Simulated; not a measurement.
Results of a calculation; reference values are marked as such.
All-electron atom: Bk4+ in [Rn] 5f6.75 6f0.25 (fractional occupations, a model configuration).

Level of theory: scalar-relativistic Kohn-Sham, revPBE, spin-unpolarised, spherical densities, finite nucleus; Fermi nuclear charge, rms radius 5.82 fm (estimated from 0.836 A^(1/3) + 0.57 fm) (a radial shooting solver on a logarithmic mesh with Libxc functionals).

Energy parts (hartree):
total: -32045.3771
kinetic: 38539.6230
electron-nucleus: -81738.6313
Hartree: 11672.2770
exchange-correlation: -518.6457

Orbitals (lengths in bohr, moments of r in powers of bohr; <r^-3> diverges for s and p1/2; r(90%) holds 90 % of the orbital's charge):
| orbital | occ. | eigenvalue (hartree) | <r^-3> | <1/r> | <r^2> | r(90%) |
|---|---|---|---|---|---|---|
| 1s | 2 | -4854.950 | - | 135.3 | 0.0002247 | 0.0235 |
| 2s | 2 | -928.1909 | - | 31.93 | 0.003332 | 0.0828 |
| 2p | 6 | -756.6610 | 59690 | 25.86 | 0.003069 | 0.0819 |
| 3s | 2 | -239.6734 | - | 11.71 | 0.02136 | 0.201 |
| 3p | 6 | -192.6316 | 14780 | 10.02 | 0.02340 | 0.212 |
| 3d | 10 | -155.0125 | 1561 | 9.236 | 0.01958 | 0.200 |
| 4s | 2 | -64.25770 | - | 5.128 | 0.09740 | 0.420 |
| 4p | 6 | -48.91770 | 3999 | 4.448 | 0.1153 | 0.460 |
| 4d | 10 | -34.59985 | 389.1 | 4.016 | 0.1250 | 0.487 |
| 4f | 14 | -19.84928 | 88.92 | 3.678 | 0.1202 | 0.494 |
| 5s | 2 | -15.96330 | - | 2.356 | 0.4033 | 0.846 |
| 5p | 6 | -11.09114 | 1007 | 2.017 | 0.5160 | 0.963 |
| 5d | 10 | -6.25782 | 82.13 | 1.694 | 0.6977 | 1.14 |
| 6s | 2 | -3.65016 | - | 1.027 | 1.857 | 1.82 |
| 6p | 6 | -2.42820 | 178.1 | 0.8263 | 2.736 | 2.23 |
| 5f | 6.75 | -1.82945 | 10.29 | 1.188 | 1.440 | 1.72 |
| 6f | 0.25 | -0.61450 | 0.7026 | 0.3185 | 17.12 | 5.67 |

The highest occupied level is 6f at -16.721 eV. Summed over all electrons, <r^2> = 49.24 bohr^2, which gives a Langevin (diamagnetic) susceptibility term of -39 x 10^-6 cm^3/mol. The electron density at the nucleus is 1.055e+07 e/bohr^3 (large components only). The density falls to 0.001 e/bohr^3 at r = 3.44 bohr.

Run time: the run behind this took 0.23 s of wall time on one thread (processor not recorded).
